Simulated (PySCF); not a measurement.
silicon monoxide (OSi), singlet, geometry from GFN2-xTB.

Input for PySCF:
```python
from pyscf import gto, scf, dft, solvent

mol = gto.Mole()
mol.atom = '''
    Si   -0.00000000   -0.00000000   -0.54858235
    O     0.00000000    0.00000000    0.96001912
'''
mol.basis = '6-31g*'
mol.verbose = 4
mol.build()

mf = dft.RKS(mol)
mf.xc = 'pbe0'
mf = mf.PCM()
mf.with_solvent.method = 'IEF-PCM'
mf.with_solvent.eps = 46.826
mf.with_solvent.lebedev_order = 11
mf.kernel()
```

**Question.** What nuclear repulsion energy does PySCF with PBE0/6-31G*, IEF-PCM(dimethylsulfoxide) give?

**Answer.** 39.2866 Eh

**Question.** What HOMO-LUMO gap does PBE0/6-31G*, IEF-PCM(dimethylsulfoxide) give?

**Answer.** 7.12 eV

**Question.** Estimate the Mulliken (on the basis functions themselves) charges in atom order that PBE0/6-31G*, IEF-PCM(dimethylsulfoxide) returns for this input.

**Answer.** Si1 0.56, O2 -0.56
